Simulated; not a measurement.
`CC(C)C(C)S` + `BO[SiH2]S` → `BO[SiH2]SC` + `CCC(C)S`  (substitution at a C–C bond)

Program: an electronic-structure code. Geometries: PBE0-D4/def2-TZVP. ΔE: electronic, gas phase. CBS: MP2 limit from def2 TZ/QZ plus the TZ coupled-cluster correction, frozen cores. One conformer a species, not always the lowest.

| species | CCSD(T)/CBS(def2) energy (Eh) |
| --- | --- |
| `CC(C)C(C)S` | -595.27736 |
| `BO[SiH2]S` | -789.92994 |
| `BO[SiH2]SC` | -829.18618 |
| `CCC(C)S` | -556.01590 |

(1) Work out ΔE.

Largest T1 diagnostic among the species: 0.013.

## Answers

(1) ΔE = (-829.18618) + (-556.01590) − (-595.27736) − (-789.92994) = 0.00522 Eh = +3.3 kcal/mol.

From PBE to PBE0 (25 % exact exchange), in def2-TZVPP and without D4, ΔE moves by +0.8 kcal/mol. In def2-TZVPP, CCSD(T) changes the Hartree–Fock value by +2.1 kcal/mol (the triples alone add +0.0 kcal/mol) and MP2 changes it by +2.3 kcal/mol.

Wall times of runs on species here: PBE0-D4/def2-TZVP vibrational analysis (2 runs), 2.5 to 4.3 min each. They ran on 2 to 4 threads of Intel Xeon or Intel Xeon Platinum 8175M. Shared hosts; development build.
